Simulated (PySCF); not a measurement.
PySCF input file for C₂H₇GeN, SMILES C[N](C)[GeH] (connectivity only; charge and spin as stated), neutral, multiplicity 1, ωB97X/def2-TZVP. Geometry: PBE0-D3(BJ)/def2-SVP. The structure was generated by enumeration; whether it is a known compound was not checked.

```python
import numpy as np
from pyscf import gto, scf, dft, lo
from pyscf.data import radii
from pyscf.prop.polarizability import rks as pol

mol = gto.M(
    atom='''
    Ge    0.03859512    1.05661329   -0.00000000
    H    -1.55805259    1.19152385   -0.00000000
    N    -0.01281009   -0.77197187    0.00000000
    C     1.22130778   -1.52356611    0.00000000
    C    -1.18295328   -1.61683179    0.00000000
    H     1.29657315   -2.17643287   -0.89001103
    H     1.29657315   -2.17643287    0.89001103
    H     2.08694708   -0.84494551    0.00000000
    H    -1.20085655   -2.27545893    0.88927931
    H    -1.20085655   -2.27545893   -0.88927931
    H    -2.09582797   -1.00822950    0.00000000
    ''',
    basis='def2-TZVP',
    charge=0,
    spin=0,
    symmetry=True,
    max_memory=1600,
    verbose=4,
)
mf = dft.RKS(mol, xc='wb97x').density_fit(auxbasis='def2-universal-jkfit')
mf.grids.level = 3
mf.conv_tol = 1e-10
mf.max_cycle = 100
mf.kernel()
mf.analyze()

# [left out here: the lines that compute and print the populations, bond orders and multipoles]
```

It prints:

```
PySCF version 2.14.0

[INPUT] verbose = 4
[INPUT] num. atoms = 11
[INPUT] num. electrons = 58
[INPUT] charge = 0
[INPUT] spin (= nelec alpha-beta = 2S) = 0
[INPUT] symmetry True subgroup None
[INPUT] Mole.unit = angstrom
[INPUT] Symbol           X                Y                Z      unit          X                Y                Z       unit  Magmom
[INPUT]  1 Ge     0.038595120000   1.056613290000   0.000000000000 AA    0.072934206545   1.996709737676   0.000000000000 Bohr   0.0
[INPUT]  2 H     -1.558052590000   1.191523850000   0.000000000000 AA   -2.944292682769   2.251653747387   0.000000000000 Bohr   0.0
[INPUT]  3 N     -0.012810090000  -0.771971870000   0.000000000000 AA   -0.024207561731  -1.458815410168   0.000000000000 Bohr   0.0
[INPUT]  4 C      1.221307780000  -1.523566110000   0.000000000000 AA    2.307937218001  -2.879122680569   0.000000000000 Bohr   0.0
[INPUT]  5 C     -1.182953280000  -1.616831790000   0.000000000000 AA   -2.235457717356  -3.055369272590   0.000000000000 Bohr   0.0
[INPUT]  6 H      1.296573150000  -2.176432870000  -0.890011030000 AA    2.450168153965  -4.112862052801  -1.681877094542 Bohr   0.0
[INPUT]  7 H      1.296573150000  -2.176432870000   0.890011030000 AA    2.450168153965  -4.112862052801   1.681877094542 Bohr   0.0
[INPUT]  8 H      2.086947080000  -0.844945510000   0.000000000000 AA    3.943758417661  -1.596715604081   0.000000000000 Bohr   0.0
[INPUT]  9 H     -1.200856550000  -2.275458930000   0.889279310000 AA   -2.269289994390  -4.299994185396   1.680494344142 Bohr   0.0
[INPUT] 10 H     -1.200856550000  -2.275458930000  -0.889279310000 AA   -2.269289994390  -4.299994185396  -1.680494344142 Bohr   0.0
[INPUT] 11 H     -2.095827970000  -1.008229500000   0.000000000000 AA   -3.960540867503  -1.905277625707   0.000000000000 Bohr   0.0

nuclear repulsion = 256.849684134652
point group symmetry = Cs
symmetry origin: [-2.28070393e-09  9.77444884e-10  0.00000000e+00]
[...]
MO #133 (A" #45), energy= 2.8424599136193 occ= 0
MO #134 (A' #89), energy= 2.86046078439074 occ= 0
MO #135 (A' #90), energy= 2.91750377405856 occ= 0
MO #136 (A' #91), energy= 2.93325759444683 occ= 0
MO #137 (A' #92), energy= 2.98106887057492 occ= 0
MO #138 (A' #93), energy= 3.02293901311788 occ= 0
MO #139 (A" #46), energy= 3.11318638739523 occ= 0
MO #140 (A' #94), energy= 3.21850178442481 occ= 0
MO #141 (A" #47), energy= 3.22502073250176 occ= 0
MO #142 (A' #95), energy= 3.22892908020953 occ= 0
MO #143 (A" #48), energy= 3.267552384922 occ= 0
MO #144 (A' #96), energy= 3.27881282373508 occ= 0
MO #145 (A' #97), energy= 3.32377024854484 occ= 0
MO #146 (A" #49), energy= 3.38122762452868 occ= 0
MO #147 (A' #98), energy= 3.3850055927129 occ= 0
MO #148 (A" #50), energy= 3.45907428444922 occ= 0
MO #149 (A" #51), energy= 3.52303372547649 occ= 0
MO #150 (A' #99), energy= 3.52538237245797 occ= 0
MO #151 (A' #100), energy= 3.5874454175415 occ= 0
MO #152 (A" #52), energy= 3.63242639235234 occ= 0
MO #153 (A" #53), energy= 3.6480931601696 occ= 0
MO #154 (A' #101), energy= 3.65739854831255 occ= 0
MO #155 (A' #102), energy= 3.74606602586709 occ= 0
MO #156 (A' #103), energy= 3.7790796964575 occ= 0
MO #157 (A' #104), energy= 3.82453340272418 occ= 0
MO #158 (A" #54), energy= 3.85945638284983 occ= 0
MO #159 (A' #105), energy= 4.15165845173563 occ= 0
MO #160 (A" #55), energy= 4.20125498185191 occ= 0
MO #161 (A" #56), energy= 4.23780190572409 occ= 0
MO #162 (A' #106), energy= 4.27253660602976 occ= 0
MO #163 (A' #107), energy= 4.2869203925598 occ= 0
MO #164 (A' #108), energy= 4.34906090567578 occ= 0
MO #165 (A' #109), energy= 4.43036873708957 occ= 0
MO #166 (A' #110), energy= 4.47402912602067 occ= 0
MO #167 (A' #111), energy= 4.62626304684039 occ= 0
MO #168 (A" #57), energy= 4.62638298748366 occ= 0
MO #169 (A' #112), energy= 4.75247946081233 occ= 0
MO #170 (A" #58), energy= 4.87497536894302 occ= 0
MO #171 (A" #59), energy= 4.98805667618689 occ= 0
MO #172 (A' #113), energy= 5.15744559637406 occ= 0
MO #173 (A" #60), energy= 5.17243755058438 occ= 0
MO #174 (A' #114), energy= 5.25647175981366 occ= 0
MO #175 (A" #61), energy= 5.27127904082531 occ= 0
MO #176 (A' #115), energy= 5.46365394986258 occ= 0
MO #177 (A' #116), energy= 5.48604657831258 occ= 0
MO #178 (A' #117), energy= 5.61815561617605 occ= 0
MO #179 (A' #118), energy= 5.72376295555241 occ= 0
MO #180 (A' #119), energy= 6.13631014090355 occ= 0
MO #181 (A' #120), energy= 22.3739353281485 occ= 0
MO #182 (A' #121), energy= 22.4701540532193 occ= 0
MO #183 (A' #122), energy= 32.4919206086538 occ= 0
 ** Mulliken pop on meta-lowdin orthogonal AOs  **
 ** Mulliken pop  **
pop of  0 Ge 1s           1.99998
pop of  0 Ge 2s           1.99969
pop of  0 Ge 3s           1.99898
pop of  0 Ge 4s           1.68957
pop of  0 Ge 5s           0.00501
pop of  0 Ge 6s           0.00098
pop of  0 Ge 2px          1.99995
pop of  0 Ge 2py          1.99995
pop of  0 Ge 2pz          1.99995
pop of  0 Ge 3px          1.99983
pop of  0 Ge 3py          1.99978
pop of  0 Ge 3pz          1.99976
pop of  0 Ge 4px          1.03658
pop of  0 Ge 4py          0.66258
pop of  0 Ge 4pz          0.33255
pop of  0 Ge 5px          0.00376
pop of  0 Ge 5py          0.00469
pop of  0 Ge 5pz          0.00044
pop of  0 Ge 6px          0.00025
pop of  0 Ge 6py          0.00016
pop of  0 Ge 6pz          0.00011
pop of  0 Ge 3dxy         1.99940
pop of  0 Ge 3dyz         1.99955
pop of  0 Ge 3dz^2        1.99932
pop of  0 Ge 3dxz         1.99953
pop of  0 Ge 3dx2-y2      1.99900
pop of  0 Ge 4dxy         0.00054
pop of  0 Ge 4dyz         0.00740
pop of  0 Ge 4dz^2        0.00428
pop of  0 Ge 4dxz         0.00032
pop of  0 Ge 4dx2-y2      0.00667
pop of  0 Ge 5dxy         0.00032
pop of  0 Ge 5dyz         0.00589
pop of  0 Ge 5dz^2        0.00267
pop of  0 Ge 5dxz         0.00020
pop of  0 Ge 5dx2-y2      0.00192
pop of  0 Ge 6dxy         0.00039
pop of  0 Ge 6dyz         0.00099
pop of  0 Ge 6dz^2        0.00031
pop of  0 Ge 6dxz         0.00004
pop of  0 Ge 6dx2-y2      0.00022
pop of  0 Ge 4f-3         0.00030
pop of  0 Ge 4f-2         0.00001
pop of  0 Ge 4f-1         0.00008
pop of  0 Ge 4f+0         0.00029
pop of  0 Ge 4f+1         0.00009
pop of  0 Ge 4f+2         0.00044
pop of  0 Ge 4f+3         0.00011
pop of  1 H 1s            1.11954
pop of  1 H 2s            0.00100
pop of  1 H 3s            0.00070
pop of  1 H 2px           0.00213
pop of  1 H 2py           0.00007
pop of  1 H 2pz           0.00003
pop of  2 N 1s            1.99994
pop of  2 N 2s            1.28628
pop of  2 N 3s            0.00175
pop of  2 N 4s            0.00101
pop of  2 N 5s            0.00009
pop of  2 N 2px           1.12464
pop of  2 N 2py           1.29289
pop of  2 N 2pz           1.57809
pop of  2 N 3px           0.00113
pop of  2 N 3py           0.00084
pop of  2 N 3pz           0.01265
pop of  2 N 4px           0.00005
pop of  2 N 4py           0.00103
pop of  2 N 4pz           0.00005
pop of  2 N 3dxy          0.00137
pop of  2 N 3dyz          0.00071
pop of  2 N 3dz^2         0.00189
pop of  2 N 3dxz          0.00008
pop of  2 N 3dx2-y2       0.00059
pop of  2 N 4dxy          0.00011
pop of  2 N 4dyz          0.00019
pop of  2 N 4dz^2         0.00024
pop of  2 N 4dxz          0.00011
pop of  2 N 4dx2-y2       0.00022
pop of  2 N 4f-3          0.00045
pop of  2 N 4f-2          0.00000
pop of  2 N 4f-1          0.00031
pop of  2 N 4f+0          0.00028
pop of  2 N 4f+1          0.00024
pop of  2 N 4f+2          0.00001
pop of  2 N 4f+3          0.00001
pop of  3 C 1s            1.99991
pop of  3 C 2s            1.01724
pop of  3 C 3s            0.00197
pop of  3 C 4s            0.00076
pop of  3 C 5s            0.00004
pop of  3 C 2px           0.97155
pop of  3 C 2py           1.07484
pop of  3 C 2pz           1.13171
pop of  3 C 3px           0.00386
pop of  3 C 3py           0.00231
pop of  3 C 3pz           0.00255
pop of  3 C 4px           0.00035
pop of  3 C 4py           0.00047
pop of  3 C 4pz           0.00011
pop of  3 C 3dxy          0.00195
pop of  3 C 3dyz          0.00227
pop of  3 C 3dz^2         0.00147
pop of  3 C 3dxz          0.00156
pop of  3 C 3dx2-y2       0.00070
pop of  3 C 4dxy          0.00024
pop of  3 C 4dyz          0.00012
pop of  3 C 4dz^2         0.00010
pop of  3 C 4dxz          0.00002
pop of  3 C 4dx2-y2       0.00014
pop of  3 C 4f-3          0.00057
pop of  3 C 4f-2          0.00003
pop of  3 C 4f-1          0.00117
pop of  3 C 4f+0          0.00001
pop of  3 C 4f+1          0.00006
pop of  3 C 4f+2          0.00008
pop of  3 C 4f+3          0.00005
pop of  4 C 1s            1.99991
pop of  4 C 2s            1.02014
pop of  4 C 3s            0.00218
pop of  4 C 4s            0.00071
pop of  4 C 5s            0.00004
pop of  4 C 2px           0.98899
pop of  4 C 2py           1.05937
pop of  4 C 2pz           1.12895
pop of  4 C 3px           0.00364
pop of  4 C 3py           0.00252
pop of  4 C 3pz           0.00269
pop of  4 C 4px           0.00032
pop of  4 C 4py           0.00042
pop of  4 C 4pz           0.00009
pop of  4 C 3dxy          0.00200
pop of  4 C 3dyz          0.00240
pop of  4 C 3dz^2         0.00137
pop of  4 C 3dxz          0.00137
pop of  4 C 3dx2-y2       0.00084
pop of  4 C 4dxy          0.00021
pop of  4 C 4dyz          0.00011
pop of  4 C 4dz^2         0.00015
pop of  4 C 4dxz          0.00002
pop of  4 C 4dx2-y2       0.00016
pop of  4 C 4f-3          0.00062
pop of  4 C 4f-2          0.00002
pop of  4 C 4f-1          0.00117
pop of  4 C 4f+0          0.00001
pop of  4 C 4f+1          0.00005
pop of  4 C 4f+2          0.00008
pop of  4 C 4f+3          0.00002
pop of  5 H 1s            0.89314
pop of  5 H 2s            0.00365
pop of  5 H 3s            0.00227
pop of  5 H 2px           0.00010
pop of  5 H 2py           0.00034
pop of  5 H 2pz           0.00063
pop of  6 H 1s            0.89314
pop of  6 H 2s            0.00365
pop of  6 H 3s            0.00227
pop of  6 H 2px           0.00010
pop of  6 H 2py           0.00034
pop of  6 H 2pz           0.00063
pop of  7 H 1s            0.87845
pop of  7 H 2s            0.00401
pop of  7 H 3s            0.00226
pop of  7 H 2px           0.00067
pop of  7 H 2py           0.00029
pop of  7 H 2pz           0.00005
pop of  8 H 1s            0.89383
pop of  8 H 2s            0.00362
pop of  8 H 3s            0.00225
pop of  8 H 2px           0.00010
pop of  8 H 2py           0.00035
pop of  8 H 2pz           0.00064
pop of  9 H 1s            0.89383
pop of  9 H 2s            0.00362
pop of  9 H 3s            0.00225
pop of  9 H 2px           0.00010
pop of  9 H 2py           0.00035
pop of  9 H 2pz           0.00064
pop of  10 H 1s           0.87101
pop of  10 H 2s           0.00370
pop of  10 H 3s           0.00234
pop of  10 H 2px          0.00066
pop of  10 H 2py          0.00031
pop of  10 H 2pz          0.00004
 [note: PySCF takes these on meta-Lowdin orbitals]
 ** Mulliken atomic charges  **
charge of    0Ge =      0.23516
charge of    1H =     -0.12348
charge of    2N =     -0.30724
charge of    3C =     -0.21824
charge of    4C =     -0.22058
charge of    5H =      0.09987
charge of    6H =      0.09987
charge of    7H =      0.11427
charge of    8H =      0.09921
charge of    9H =      0.09921
charge of   10H =      0.12194
Dipole moment(X, Y, Z, Debye):  0.07253, -1.48457, -0.00000
Mulliken charges [ 0.0923 -0.0791 -0.231  -0.2522 -0.2281  0.1136  0.1136  0.1261  0.1105
  0.1105  0.1237] spin [0. 0. 0. 0. 0. 0. 0. 0. 0. 0. 0.]
lowdin charges [ 0.2244 -0.1027 -0.098  -0.3512 -0.3406  0.1099  0.1099  0.1139  0.1098
  0.1098  0.1149] spin [0. 0. 0. 0. 0. 0. 0. 0. 0. 0. 0.]
meta_lowdin charges [ 0.2352 -0.1235 -0.3072 -0.2182 -0.2206  0.0999  0.0999  0.1143  0.0992
  0.0992  0.1219] spin [0. 0. 0. 0. 0. 0. 0. 0. 0. 0. 0.]
IAO charges [ 0.3079 -0.1493 -0.3796 -0.287  -0.289   0.1265  0.1265  0.1421  0.1259
  0.1259  0.1501] spin [0. 0. 0. 0. 0. 0. 0. 0. 0. 0. 0.]
bond order Ge1-H2: Mayer 0.973, Wiberg (Lowdin) 0.972
bond order Ge1-N3: Mayer 1.264, Wiberg (Lowdin) 1.537
bond order Ge1-C4: Mayer 0.032, Wiberg (Lowdin) 0.232
bond order N3-C4: Mayer 0.951, Wiberg (Lowdin) 1.354
bond order Ge1-C5: Mayer 0.011, Wiberg (Lowdin) 0.187
bond order N3-C5: Mayer 0.943, Wiberg (Lowdin) 1.349
bond order C4-C5: Mayer -0.009, Wiberg (Lowdin) 0.190
bond order C4-H6: Mayer 0.969, Wiberg (Lowdin) 0.918
bond order C4-H7: Mayer 0.969, Wiberg (Lowdin) 0.918
bond order C4-H8: Mayer 0.970, Wiberg (Lowdin) 0.908
bond order C5-H9: Mayer 0.967, Wiberg (Lowdin) 0.917
bond order C5-H10: Mayer 0.967, Wiberg (Lowdin) 0.917
bond order C5-H11: Mayer 0.974, Wiberg (Lowdin) 0.915
dipole / D [ 0.0725 -1.4846 -0.    ] traceless quadrupole (Buckingham) / D A [[-1.4621 -0.9891  0.    ]
 [-0.9891  0.1326  0.    ]
 [ 0.      0.      1.3296]]
ESP charges [-0.0978 -0.0548  0.2801 -0.4325 -0.2669  0.1191  0.1191  0.1085  0.0736
  0.0736  0.0779]
Isotropic polarizability 67.1474995824
Polarizability anisotropy 27.0655874909
```

Self-consistency was reached.

Cost: very roughly 80 core-seconds.
